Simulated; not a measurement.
Reaction (redistribution): `BN[SiH2]O` + `C[O][Ga]([SH])[O]C` → `BN[SiH2]OC` + `C[O][Ga]([OH])[SH]`

Gas-phase electronic energies from the program, PBE0-D4/def2-TZVP geometries. CCSD(T)/CBS is the MP2 limit (def2-TZVPP, def2-QZVPP) plus CCSD(T) − MP2 in def2-TZVPP, frozen cores. Functionals use def2-TZVPP. B3LYP here is the variant with VWN-RPA as its local correlation; programs differ in this. For Ga outer-core shells are correlated without core-valence functions, which leaves a few kJ/mol of doubt a bond. Scalar relativity is left out up to krypton. Each species was taken in one conformer, which may not be the lowest.

| level | ΔE (kJ/mol) |
| --- | --- |
| r2SCAN-D4 | -2.1 |
| B3LYP-D4 | -2.0 |
| ωB97X-V | -2.7 |
| PBE0 | -2.7 |
| CCSD(T)/def2-TZVPP | -1.2 |
| MP2/def2-QZVPP | -2.0 |
| SCS-MP2/def2-QZVPP | -2.5 |
| CCSD/CBS(def2) | -2.6 |

Q: What does CCSD(T)/CBS give? (An estimate is asked.)

A: Computed: -1.9 kJ/mol. The listed levels differ from it by -0.2, -0.1, -0.8, -0.8, 0.7, -0.1, -0.6, -0.7 kJ/mol.

Largest T1 diagnostic among the species: 0.014.

In def2-TZVPP, CCSD(T) changes the Hartree–Fock value by +3.4 kJ/mol (the triples alone add +0.7 kJ/mol) and MP2 changes it by +3.1 kJ/mol.

CCSD(T)/CBS has its own doubt, a few kJ/mol and more with outer-core shells, so smaller differences from it don't rank the levels.

Wall times of runs on species here (10 to 13 atoms): PBE0-D4/def2-TZVPP single point (4 runs), 2.7 to 6 s each on 2 to 4 threads, plus one NVIDIA H100 GPU for one of the runs; PBE0-D4/def2-TZVP vibrational analysis, 1.7 min on 2 threads. They ran on various AMD EPYC and Arm Neoverse processors. The hosts and some GPUs were shared with other jobs. The program was a development build.
